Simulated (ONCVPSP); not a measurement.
**Varying the ONCV potential for Po**

Base potential:

```json
{
  "Element": "polonium (Po)",
  "Generator": "ONCVPSP 4.0.1",
  "Type": "optimised norm-conserving Vanderbilt (ONCV)",
  "Functional": "PBEsol",
  "Relativity": "scalar-relativistic",
  "Frozen core": "[Xe] 4f14",
  "Valence charge": "16",
  "Reference configuration": "5d10 6s2 6p4",
  "Partial waves": "6s: rc 1.85 bohr, ncon 4, nbas 8, qcut 3.1 1/bohr, 2 projectors, debl 3.9 Ha; 6p: rc 2.45 bohr, ncon 4, nbas 9, qcut 3.5 1/bohr, 2 projectors, debl 0.8 Ha; 5d: rc 1.10 bohr, ncon 4, nbas 9, qcut 7.6 1/bohr, 3 projectors, debl 3.3 Ha",
  "Local potential": "polynomial inside 0.85 bohr (lpopt 5, dvloc0 4 Ha)",
  "Core correction": "Teter function, fcfact 5, rcfact 1.1"
}
```

Cutoffs, loose and tight: the cutoffs (Ha) at which the residual kinetic energy of the hardest occupied pseudo-wave falls to 1 and 0.1 mHa per electron. They do not see the model core or the augmentation charge, which bear on the density cutoff. Test errors are all-electron minus pseudo excitation energies from the reference, over the configurations 5d10 6s2 6p3; 5d10 6s2 6p2; 5d10 6s2 6p1; 5d10 6s1 6p4. A dash means not determined; rows that change the core or the reference have their own tests.

A true bound ghost makes a file unfit for plane-wave use even where its test errors are small: the radial tests pick states by their node count and pass the ghost by.

```csv
change,outcome,"cutoff, loose","cutoff, tight",bound ghosts,GHOST(+) flags above zero,largest test error (meV)
base,generated,36 Ha,101 Ha,"s, p","s, d",-47
"all radii but the core radius scaled by about 0.78 (s 1.44, p 1.90, d 0.86 bohr); local potential polynomial inside 0.66 bohr (lpopt 5, dvloc0 4 Ha)","failed: optimize: ERROR ps0norm > uunorm, code will stop",–,–,–,–,–
"all radii but the core radius scaled by about 0.85 (s 1.58, p 2.08, d 0.94 bohr); local potential polynomial inside 0.72 bohr (lpopt 5, dvloc0 4 Ha)",generated,28 Ha,118 Ha,"s, p, d","s, p, d",-31
"all radii but the core radius scaled by about 0.89 (s 1.64, p 2.16, d 0.98 bohr); local potential polynomial inside 0.76 bohr (lpopt 5, dvloc0 4 Ha)",generated,28 Ha,107 Ha,"s, p, d","s, p, d",-33
"all radii but the core radius scaled by about 0.95 (s 1.76, p 2.32, d 1.04 bohr); local potential polynomial inside 0.80 bohr (lpopt 5, dvloc0 4 Ha)",generated,28 Ha,129 Ha,"s, p, d","s, p, d",-38
"all radii but the core radius scaled by about 1.08 (s 2.00, p 2.64, d 1.18 bohr); local potential polynomial inside 0.92 bohr (lpopt 5, dvloc0 4 Ha)",generated,33 Ha,43 Ha,"s, p",s,-65
"all radii but the core radius scaled by about 1.14 (s 2.12, p 2.80, d 1.26 bohr); local potential polynomial inside 0.98 bohr (lpopt 5, dvloc0 4 Ha)",generated,28 Ha,39 Ha,"s, p",s,-85
"all radii but the core radius scaled by about 1.19 (s 2.20, p 2.90, d 1.30 bohr); local potential polynomial inside 1.00 bohr (lpopt 5, dvloc0 4 Ha)",generated,27 Ha,41 Ha,"s, p",s,-100
"all radii but the core radius scaled by about 1.27 (s 2.34, p 3.10, d 1.40 bohr); local potential polynomial inside 1.08 bohr (lpopt 5, dvloc0 4 Ha)",generated,27 Ha,42 Ha,"s, p",none,-133
"all radii but the core radius scaled by about 1.31 (s 2.42, p 3.20, d 1.44 bohr); local potential polynomial inside 1.12 bohr (lpopt 5, dvloc0 4 Ha)",generated,27 Ha,42 Ha,"s, p",none,-149
```

Question: What comes out with this change to the base: all radii but the core radius scaled by about 1.04 (s 1.92, p 2.54, d 1.14 bohr); local potential polynomial inside 0.88 bohr (lpopt 5, dvloc0 4 Ha)?

Answer: outcome: generated; cutoff, loose: 35 Ha; cutoff, tight: 61 Ha; bound ghosts: s, p; GHOST(+) flags above zero: s, d; largest test error (meV): -55.

Reading the sweep of the scale of all radii but the core radius (base = 1) (base included, trends over the rows without a ghost): Bound ghosts are found at 0.85, 0.89, 0.95, 1, 1.04, 1.08, 1.14, 1.19, 1.27, 1.31. Every judged row has one, so this setting neither creates nor removes them. The generation fails at 0.78.

Cost: 11 timed runs behind this (1 unconverged or failed) lasted 0.5 to 9.3 s of wall time each (median 8.9 s), on one thread (processor not recorded).
